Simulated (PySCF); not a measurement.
The calculation used PySCF 2.14.0, delta-SCF UKS SCAN, pcX-2 on the ionised atom, pcseg-1 elsewhere, spin-free X2C. Geometries: GFN2-xTB; isolated species, one conformer each. Values against the vacuum level.

Question: Rank by computed C 1s binding energy, lowest first.
A. C6 in `[O:1]=[C:2]=[P:3][C:4]([F:5])=[C:6]([F:7])[F:8]`
B. C1 in `[CH3:1][C@H:2]([NH2:3])[CH2:4][SiH3:5]`
C. C1 in `[CH3:1][c:2]1[cH:3][cH:4][o:5][n:6]1`
D. C3 in `[CH2:1]=[N:2]/[CH:3]=[CH:4]\[C:5](=[O:6])[OH:7]`
E. C2 in `[O:1]=[CH:2][NH:3][CH:4]1[CH:5]=[CH:6]1`

Answer: B (290.39 eV), C (291.26 eV), D (291.93 eV), E (293.45 eV), A (295.35 eV).

From the lowest up, the atoms are bonded to: C and 3 H (290.39); C and 3 H (291.26); N, C (double bond) and H (291.93); O (double bond), N and H (293.45); 2 F and C (double bond) (295.35).

Question: Rank by computed O 1s binding energy, lowest first.
A. Oxygen in `O=C=PC(F)=C(F)F`
B. O7 in `[CH2:1]=[N:2]/[CH:3]=[CH:4]\[C:5](=[O:6])[OH:7]`
C. Oxygen in `O=CNC1C=C1`

Answer: C (536.86 eV), B (539.37 eV), A (540.17 eV).

From the lowest up, the atoms are bonded to: C (double bond) (536.86); C and H (539.37); C (double bond) (540.17).

Question: Rank by computed N 1s binding energy, lowest first.
A. Nitrogen in `O=CNC1C=C1`
B. Nitrogen in `C=N/C=C\C(=O)O`
C. Nitrogen in `C[C@@H](C[SiH3])N`

Answer: C (404.68 eV), B (405.48 eV), A (405.85 eV).

From the lowest up, the atoms are bonded to: C and 2 H (404.68); C (double bond) and C (405.48); 2 C and H (405.85).

1 of these hole states is spin-contaminated (⟨S²⟩ 0.88, against 0.75; counted from 0.85) and less certain.

Timing: 5 timed runs behind this (inputs of 8 to 16 atoms) took 18 s to 2.9 min of wall time each (median 76 s), on one thread of various Arm Neoverse and Intel Xeon processors (where recorded). Some hosts were shared with other jobs.
